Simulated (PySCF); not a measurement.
PySCF job for C₂H₈N, SMILES C[NH2+]C, charge +1, CAM-B3LYP/def2-TZVPD. The structure is a stationary point at PBE0-D3(BJ)/def2-SVP. The isomer is the one that the SMILES or the coordinates give; other isomers of the formula were not compared.

```python
import numpy as np
from pyscf import gto, scf, dft, lo
from pyscf.data import radii
from pyscf.prop.polarizability import rks as pol

mol = gto.M(
    atom='''
    C     1.25306362    0.00000000   -0.27095083
    N    -0.00000000    0.00000000    0.53228756
    C    -1.25306362    0.00000000   -0.27095083
    H     2.11628947    0.00000000    0.40590333
    H     1.26812654   -0.89779392   -0.90098968
    H     1.26812654    0.89779392   -0.90098968
    H    -0.00000000    0.81551496    1.15877452
    H    -0.00000000   -0.81551497    1.15877452
    H    -2.11628947    0.00000000    0.40590334
    H    -1.26812654    0.89779392   -0.90098967
    H    -1.26812654   -0.89779392   -0.90098968
    ''',
    basis='def2-TZVPD',
    charge=1,
    spin=0,
    symmetry=True,
    max_memory=1600,
    verbose=4,
)
mf = dft.RKS(mol, xc='cam-b3lyp').density_fit(auxbasis='def2-universal-jkfit')
mf.grids.level = 3
mf.conv_tol = 1e-10
mf.max_cycle = 100
mf.kernel()
mf.analyze()

dm = mf.make_rdm1()
dma, dmb = (dm[0], dm[1]) if dm.ndim == 3 else (dm / 2, dm / 2)
S, Zs, sl = mol.intor('int1e_ovlp'), mol.atom_charges(), mol.aoslice_by_atom()[:, 2:]
def atom_sum(d, blocks=sl):
    return np.array([d[p0:p1].sum() for p0, p1 in blocks])
pop = {'Mulliken': (atom_sum(np.diag(dma @ S)), atom_sum(np.diag(dmb @ S)))}
for name, c in (('lowdin', lo.orth_ao(mol, 'lowdin', pre_orth_ao=None)), ('meta_lowdin', lo.orth_ao(mol, 'meta_lowdin'))):
    c = S @ c
    pop[name] = (atom_sum(np.diag(c.T @ dma @ c)), atom_sum(np.diag(c.T @ dmb @ c)))
orbo = mf.mo_coeff[:, mf.mo_occ > 0]
c = S @ lo.vec_lowdin(lo.iao.iao(mol, orbo), S)
ref = lo.iao.reference_mol(mol).aoslice_by_atom()[:, 2:]
pop['IAO'] = (atom_sum(np.diag(c.T @ dma @ c), ref), atom_sum(np.diag(c.T @ dmb @ c), ref))
for name, (a, b) in pop.items():
    print(name, 'charges', (Zs - a - b).round(4), 'spin', (a - b).round(4))
PS, RS = (dma + dmb) @ S, (dma - dmb) @ S
mayer = np.array([[(PS[a:b, c:d] * PS[c:d, a:b].T + RS[a:b, c:d] * RS[c:d, a:b].T).sum() for c, d in sl] for a, b in sl])
c = S @ lo.orth_ao(mol, 'lowdin', pre_orth_ao=None)
wa, wb = c.T @ dma @ c, c.T @ dmb @ c
wiberg = np.array([[2 * (wa[a:b, e:f]**2 + wb[a:b, e:f]**2).sum() for e, f in sl] for a, b in sl])
for i in range(mol.natm):
    for j in range(i):
        if max(mayer[i, j], wiberg[i, j]) > 0.1:
            print(f'bond order {mol.atom_symbol(j)}{j + 1}-{mol.atom_symbol(i)}{i + 1}: Mayer {mayer[i, j]:.3f}, Wiberg (Lowdin) {wiberg[i, j]:.3f}')
# multipoles about the centre of nuclear charge
Zn = np.array([gto.charge(mol.atom_pure_symbol(i)) for i in range(mol.natm)])
O = Zn @ mol.atom_coords() / Zn.sum()
R = mol.atom_coords() - O
with mol.with_common_orig(O):
    r, rr = mol.intor('int1e_r'), mol.intor('int1e_rr').reshape(3, 3, mol.nao, mol.nao)
dip = (Zs @ R - np.einsum('xij,ij->x', r, dma + dmb)) * 2.541746473
q2 = np.einsum('a,ax,ay->xy', Zs, R, R) - np.einsum('xyij,ij->xy', rr, dma + dmb)
quad = (1.5 * q2 - 0.5 * np.trace(q2) * np.eye(3)) * 1.3450342
print('dipole / D', dip.round(4), 'traceless quadrupole (Buckingham) / D A', quad.round(4))
# charges fitted to the electrostatic potential on shells of 1.4 to 2.0 van der Waals radii
rv = radii.VDW[Zn]
leb = dft.LebedevGrid.MakeAngularGrid(50)[:, :3]
pts = np.vstack([p for s in (1.4, 1.6, 1.8, 2.0) for i in range(mol.natm) for p in [mol.atom_coord(i) + s * rv[i] * leb]
                 for p in [p[(np.linalg.norm(p[:, None] - mol.atom_coords(), axis=2) >= s * rv - 1e-6).all(1)]]])
A = 1 / np.linalg.norm(pts[:, None] - mol.atom_coords(), axis=2)
V = A @ Zs - np.hstack([np.einsum('gij,ij->g', mol.intor('int1e_grids', grids=p), dma + dmb) for p in np.array_split(pts, 40)])
n = mol.natm
esp = np.linalg.solve(np.block([[A.T @ A, np.ones((n, 1))], [np.ones((1, n)), np.zeros((1, 1))]]), np.r_[A.T @ V, mol.charge])[:n]
print('ESP charges', esp.round(4))
p = pol.Polarizability(mf)
p.max_cycle_cphf = 60
try:
    alpha = p.polarizability()
except RuntimeError as err:
    print('polarisability failed:', err)
```

It prints:

```
[...]
MO #128 (B1 #36), energy= 2.36210109210908 occ= 0
MO #129 (B1 #37), energy= 2.38448335105027 occ= 0
MO #130 (A2 #21), energy= 2.47578734461584 occ= 0
MO #131 (A1 #47), energy= 2.53480718322463 occ= 0
MO #132 (B2 #27), energy= 2.53564158479754 occ= 0
MO #133 (A1 #48), energy= 2.55797302305227 occ= 0
MO #134 (B1 #38), energy= 2.58343844258038 occ= 0
MO #135 (A2 #22), energy= 2.62008768956004 occ= 0
MO #136 (B2 #28), energy= 2.62246629328608 occ= 0
MO #137 (B1 #39), energy= 2.70178361703175 occ= 0
MO #138 (A1 #49), energy= 2.72090529752113 occ= 0
MO #139 (B2 #29), energy= 2.77268061149174 occ= 0
MO #140 (B2 #30), energy= 2.8131533028212 occ= 0
MO #141 (A1 #50), energy= 2.83471353042327 occ= 0
MO #142 (A1 #51), energy= 2.89008919134697 occ= 0
MO #143 (B1 #40), energy= 2.93198632389214 occ= 0
MO #144 (B2 #31), energy= 3.03397250374589 occ= 0
MO #145 (A2 #23), energy= 3.0625793869572 occ= 0
MO #146 (B1 #41), energy= 3.07801444948464 occ= 0
MO #147 (A1 #52), energy= 3.11947504031134 occ= 0
MO #148 (B1 #42), energy= 3.140252469002 occ= 0
MO #149 (A1 #53), energy= 3.17286947213464 occ= 0
MO #150 (B2 #32), energy= 3.21849898039846 occ= 0
MO #151 (A2 #24), energy= 3.27954260437698 occ= 0
MO #152 (A1 #54), energy= 3.28035480238371 occ= 0
MO #153 (B1 #43), energy= 3.43837997422124 occ= 0
MO #154 (A2 #25), energy= 3.44132892572525 occ= 0
MO #155 (A1 #55), energy= 3.47340474730791 occ= 0
MO #156 (B2 #33), energy= 3.55563002085673 occ= 0
MO #157 (A2 #26), energy= 3.56758189833008 occ= 0
MO #158 (B1 #44), energy= 3.58155444557642 occ= 0
MO #159 (A1 #56), energy= 3.58902899704407 occ= 0
MO #160 (B2 #34), energy= 3.79796099739715 occ= 0
MO #161 (A1 #57), energy= 3.97804413895287 occ= 0
MO #162 (B1 #45), energy= 3.99946051902402 occ= 0
MO #163 (B2 #35), energy= 4.06003792462587 occ= 0
MO #164 (A2 #27), energy= 4.06725271749764 occ= 0
MO #165 (B1 #46), energy= 4.1000479148053 occ= 0
MO #166 (A1 #58), energy= 4.21469313121852 occ= 0
MO #167 (B1 #47), energy= 4.38560296277992 occ= 0
MO #168 (A1 #59), energy= 4.40661593268904 occ= 0
MO #169 (B2 #36), energy= 4.57463960503305 occ= 0
MO #170 (A2 #28), energy= 4.71664643142824 occ= 0
MO #171 (A1 #60), energy= 4.83391259774719 occ= 0
MO #172 (B2 #37), energy= 4.89439335628092 occ= 0
MO #173 (A2 #29), energy= 4.9687274237238 occ= 0
MO #174 (B1 #48), energy= 4.98477650701308 occ= 0
MO #175 (A1 #61), energy= 5.07432630060609 occ= 0
MO #176 (B1 #49), energy= 5.11808530091751 occ= 0
MO #177 (B1 #50), energy= 5.32642318780707 occ= 0
MO #178 (A1 #62), energy= 5.34641823333272 occ= 0
MO #179 (B2 #38), energy= 5.44218738022203 occ= 0
MO #180 (A1 #63), energy= 5.72975023049031 occ= 0
MO #181 (A1 #64), energy= 22.3083898959041 occ= 0
MO #182 (B1 #51), energy= 22.3184199983166 occ= 0
MO #183 (A1 #65), energy= 32.1096091942354 occ= 0
 ** Mulliken pop on meta-lowdin orthogonal AOs  **
 ** Mulliken pop  **
pop of  0 C 1s            1.99988
pop of  0 C 2s            1.03777
pop of  0 C 3s            0.00201
pop of  0 C 4s            0.00083
pop of  0 C 5s            0.00017
pop of  0 C 6s            0.00018
pop of  0 C 2px           0.91085
pop of  0 C 2py           1.18865
pop of  0 C 2pz           1.07336
pop of  0 C 3px           0.00303
pop of  0 C 3py           0.00206
pop of  0 C 3pz           0.00242
pop of  0 C 4px           0.00040
pop of  0 C 4py           0.00013
pop of  0 C 4pz           0.00025
pop of  0 C 3dxy          0.00030
pop of  0 C 3dyz          0.00143
pop of  0 C 3dz^2         0.00046
pop of  0 C 3dxz          0.00237
pop of  0 C 3dx2-y2       0.00187
pop of  0 C 4dxy          0.00036
pop of  0 C 4dyz          0.00068
pop of  0 C 4dz^2         0.00020
pop of  0 C 4dxz          0.00048
pop of  0 C 4dx2-y2       0.00054
pop of  0 C 5dxy          0.00019
pop of  0 C 5dyz          0.00036
pop of  0 C 5dz^2         0.00006
pop of  0 C 5dxz          0.00041
pop of  0 C 5dx2-y2       0.00030
pop of  0 C 4f-3          0.00003
pop of  0 C 4f-2          0.00001
pop of  0 C 4f-1          0.00003
pop of  0 C 4f+0          0.00004
pop of  0 C 4f+1          0.00004
pop of  0 C 4f+2          0.00190
pop of  0 C 4f+3          0.00002
pop of  1 N 1s            1.99992
pop of  1 N 2s            1.23305
pop of  1 N 3s            0.00118
pop of  1 N 4s            0.00064
pop of  1 N 5s            0.00067
pop of  1 N 6s            0.00073
pop of  1 N 2px           1.23983
pop of  1 N 2py           1.31111
pop of  1 N 2pz           1.28114
pop of  1 N 3px           0.00096
pop of  1 N 3py           0.00139
pop of  1 N 3pz           0.00115
pop of  1 N 4px           0.00011
pop of  1 N 4py           0.00061
pop of  1 N 4pz           0.00050
pop of  1 N 3dxy          0.00029
pop of  1 N 3dyz          0.00225
pop of  1 N 3dz^2         0.00030
pop of  1 N 3dxz          0.00106
pop of  1 N 3dx2-y2       0.00151
pop of  1 N 4dxy          0.00012
pop of  1 N 4dyz          0.00027
pop of  1 N 4dz^2         0.00008
pop of  1 N 4dxz          0.00004
pop of  1 N 4dx2-y2       0.00019
pop of  1 N 5dxy          0.00018
pop of  1 N 5dyz          0.00074
pop of  1 N 5dz^2         0.00009
pop of  1 N 5dxz          0.00005
pop of  1 N 5dx2-y2       0.00035
pop of  1 N 4f-3          0.00002
pop of  1 N 4f-2          0.00000
pop of  1 N 4f-1          0.00006
pop of  1 N 4f+0          0.00005
pop of  1 N 4f+1          0.00000
pop of  1 N 4f+2          0.00144
pop of  1 N 4f+3          0.00004
pop of  2 C 1s            1.99988
pop of  2 C 2s            1.03777
pop of  2 C 3s            0.00201
pop of  2 C 4s            0.00083
pop of  2 C 5s            0.00017
pop of  2 C 6s            0.00018
pop of  2 C 2px           0.91085
pop of  2 C 2py           1.18865
pop of  2 C 2pz           1.07336
pop of  2 C 3px           0.00303
pop of  2 C 3py           0.00206
pop of  2 C 3pz           0.00242
pop of  2 C 4px           0.00040
pop of  2 C 4py           0.00013
pop of  2 C 4pz           0.00025
pop of  2 C 3dxy          0.00030
pop of  2 C 3dyz          0.00143
pop of  2 C 3dz^2         0.00046
pop of  2 C 3dxz          0.00237
pop of  2 C 3dx2-y2       0.00187
pop of  2 C 4dxy          0.00036
pop of  2 C 4dyz          0.00068
pop of  2 C 4dz^2         0.00020
pop of  2 C 4dxz          0.00048
pop of  2 C 4dx2-y2       0.00054
pop of  2 C 5dxy          0.00019
pop of  2 C 5dyz          0.00036
pop of  2 C 5dz^2         0.00006
pop of  2 C 5dxz          0.00041
pop of  2 C 5dx2-y2       0.00030
pop of  2 C 4f-3          0.00003
pop of  2 C 4f-2          0.00001
pop of  2 C 4f-1          0.00003
pop of  2 C 4f+0          0.00004
pop of  2 C 4f+1          0.00004
pop of  2 C 4f+2          0.00190
pop of  2 C 4f+3          0.00002
pop of  3 H 1s            0.82801
pop of  3 H 2s            0.00422
pop of  3 H 3s            0.00291
pop of  3 H 2px           0.00146
pop of  3 H 2py           0.00023
pop of  3 H 2pz           0.00033
pop of  3 H 3px           0.00032
pop of  3 H 3py           0.00072
pop of  3 H 3pz           0.00059
pop of  4 H 1s            0.83048
pop of  4 H 2s            0.00401
pop of  4 H 3s            0.00288
pop of  4 H 2px           0.00042
pop of  4 H 2py           0.00080
pop of  4 H 2pz           0.00080
pop of  4 H 3px           0.00083
pop of  4 H 3py           0.00033
pop of  4 H 3pz           0.00049
pop of  5 H 1s            0.83048
pop of  5 H 2s            0.00401
pop of  5 H 3s            0.00288
pop of  5 H 2px           0.00042
pop of  5 H 2py           0.00080
pop of  5 H 2pz           0.00080
pop of  5 H 3px           0.00083
pop of  5 H 3py           0.00033
pop of  5 H 3pz           0.00049
pop of  6 H 1s            0.69195
pop of  6 H 2s            0.00419
pop of  6 H 3s            0.00434
pop of  6 H 2px           0.00018
pop of  6 H 2py           0.00105
pop of  6 H 2pz           0.00069
pop of  6 H 3px           0.00066
pop of  6 H 3py           0.00051
pop of  6 H 3pz           0.00044
pop of  7 H 1s            0.69195
pop of  7 H 2s            0.00419
pop of  7 H 3s            0.00434
pop of  7 H 2px           0.00018
pop of  7 H 2py           0.00105
pop of  7 H 2pz           0.00069
pop of  7 H 3px           0.00066
pop of  7 H 3py           0.00051
pop of  7 H 3pz           0.00044
pop of  8 H 1s            0.82801
pop of  8 H 2s            0.00422
pop of  8 H 3s            0.00291
pop of  8 H 2px           0.00146
pop of  8 H 2py           0.00023
pop of  8 H 2pz           0.00033
pop of  8 H 3px           0.00032
pop of  8 H 3py           0.00072
pop of  8 H 3pz           0.00059
pop of  9 H 1s            0.83048
pop of  9 H 2s            0.00401
pop of  9 H 3s            0.00288
pop of  9 H 2px           0.00042
pop of  9 H 2py           0.00080
pop of  9 H 2pz           0.00080
pop of  9 H 3px           0.00083
pop of  9 H 3py           0.00033
pop of  9 H 3pz           0.00049
pop of  10 H 1s           0.83048
pop of  10 H 2s           0.00401
pop of  10 H 3s           0.00288
pop of  10 H 2px          0.00042
pop of  10 H 2py          0.00080
pop of  10 H 2pz          0.00080
pop of  10 H 3px          0.00083
pop of  10 H 3py          0.00033
pop of  10 H 3pz          0.00049
 [note: PySCF takes these on meta-Lowdin orbitals]
 ** Mulliken atomic charges  **
charge of    0C =     -0.23406
charge of    1N =     -0.08213
charge of    2C =     -0.23406
charge of    3H =      0.16120
charge of    4H =      0.15897
charge of    5H =      0.15897
charge of    6H =      0.29600
charge of    7H =      0.29600
charge of    8H =      0.16120
charge of    9H =      0.15897
charge of   10H =      0.15897

WARN: System has nonzero charge 1; the dipole moment is origin-dependent.
Location of origin: [0. 0. 0.]

Dipole moment(X, Y, Z, Debye): -0.00000, -0.00000,  1.50489
Mulliken charges [-0.8406 -0.2103 -0.8406  0.3415  0.3683  0.3683  0.3677  0.3677  0.3415
  0.3683  0.3683] spin [0. 0. 0. 0. 0. 0. 0. 0. 0. 0. 0.]
lowdin charges [-0.005  -0.0588 -0.005   0.1156  0.1159  0.1159  0.187   0.187   0.1156
  0.1159  0.1159] spin [0. 0. 0. 0. 0. 0. 0. 0. 0. 0. 0.]
meta_lowdin charges [-0.2341 -0.0821 -0.2341  0.1612  0.159   0.159   0.296   0.296   0.1612
  0.159   0.159 ] spin [0. 0. 0. 0. 0. 0. 0. 0. 0. 0. 0.]
IAO charges [-0.3165 -0.1828 -0.3165  0.1941  0.1914  0.1914  0.3311  0.3311  0.1941
  0.1914  0.1914] spin [0. 0. 0. 0. 0. 0. 0. 0. 0. 0. 0.]
bond order C1-N2: Mayer 0.932, Wiberg (Lowdin) 1.413
bond order C1-C3: Mayer -0.058, Wiberg (Lowdin) 0.233
bond order N2-C3: Mayer 0.932, Wiberg (Lowdin) 1.413
bond order C1-H4: Mayer 0.889, Wiberg (Lowdin) 0.848
bond order N2-H4: Mayer -0.006, Wiberg (Lowdin) 0.149
bond order C1-H5: Mayer 0.880, Wiberg (Lowdin) 0.839
bond order N2-H5: Mayer -0.000, Wiberg (Lowdin) 0.151
bond order H4-H5: Mayer 0.019, Wiberg (Lowdin) 0.101
bond order C1-H6: Mayer 0.880, Wiberg (Lowdin) 0.839
bond order N2-H6: Mayer -0.000, Wiberg (Lowdin) 0.151
bond order H4-H6: Mayer 0.019, Wiberg (Lowdin) 0.101
bond order C1-H7: Mayer -0.002, Wiberg (Lowdin) 0.126
bond order N2-H7: Mayer 0.850, Wiberg (Lowdin) 0.821
bond order C3-H7: Mayer -0.002, Wiberg (Lowdin) 0.126
bond order C1-H8: Mayer -0.002, Wiberg (Lowdin) 0.126
bond order N2-H8: Mayer 0.850, Wiberg (Lowdin) 0.821
bond order C3-H8: Mayer -0.002, Wiberg (Lowdin) 0.126
bond order N2-H9: Mayer -0.006, Wiberg (Lowdin) 0.149
bond order C3-H9: Mayer 0.889, Wiberg (Lowdin) 0.848
bond order N2-H10: Mayer -0.000, Wiberg (Lowdin) 0.151
bond order C3-H10: Mayer 0.880, Wiberg (Lowdin) 0.839
bond order H9-H10: Mayer 0.019, Wiberg (Lowdin) 0.101
bond order N2-H11: Mayer -0.000, Wiberg (Lowdin) 0.151
bond order C3-H11: Mayer 0.880, Wiberg (Lowdin) 0.839
bond order H9-H11: Mayer 0.019, Wiberg (Lowdin) 0.101
dipole / D [-0.     -0.      1.5049] traceless quadrupole (Buckingham) / D A [[ 2.6691  0.     -0.    ]
 [ 0.     -2.4938 -0.    ]
 [-0.     -0.     -0.1753]]
ESP charges [-0.3183 -0.129  -0.3183  0.1757  0.1909  0.1909  0.3254  0.3254  0.1757
  0.1909  0.1909]
Isotropic polarizability 31.5531762418
Polarizability anisotropy 5.77507726666
```

The run converged.

Cost: very roughly 80 core-seconds.
